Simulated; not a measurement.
Consider the ligand exchange at the Si–O bond: `C=C[SiH](O)O` + HCl → `C=C[SiH](O)Cl` + H₂O.

Isolated molecules relaxed with PBE0-D4/def2-TZVP; ΔE leaves out vibrations. CCSD(T)/CBS adds triple-zeta CCSD(T) − MP2 to the extrapolated MP2 energy (def2 sets, frozen cores). This one scheme is used for every species. Functionals use def2-TZVPP. One conformer a species, not always the lowest.

```tsv
level	ΔE (kJ/mol)
r2SCANh	1.5
CCSD(T)/def2-SVP	5.5
```

Q: What does CCSD(T)/CBS give? (An estimate is asked.)

A: The calculation gave: +0.4 kJ/mol. The listed levels differ from it by 1.1, 5.1 kJ/mol.

Largest T1 diagnostic among the species: 0.012.

The D4 term adds −3.1 kJ/mol with B3LYP and −1.7 kJ/mol with PBE0; it sums over pairs of atoms, weighted by their polarisabilities, and B3LYP, whose exchange is more repulsive, gets the larger term. In def2-TZVPP, CCSD(T) changes the Hartree–Fock value by −3.0 kJ/mol (the triples alone add −1.3 kJ/mol) and MP2 changes it by −7.6 kJ/mol. At CCSD(T), def2-SVP lies +5.2 kJ/mol from the extrapolated value and def2-TZVPP +5.7 kJ/mol.

B3LYP here is the variant with VWN-RPA as its local correlation; programs differ in this.

CCSD(T)/CBS has its own doubt, a few kJ/mol and more with outer-core shells, so smaller differences from it don't rank the levels.

Wall times of runs on species here (2 to 11 atoms): PBE0-D4/def2-TZVPP single point (4 runs), 0.2 to 2.5 s each; PBE0-D4/def2-TZVP vibrational analysis (4 runs), 0.8 s to 2.1 min each. They ran on 2 to 4 threads of Arm Neoverse V2 (where recorded). Some hosts were shared with other jobs. The program was a development build.
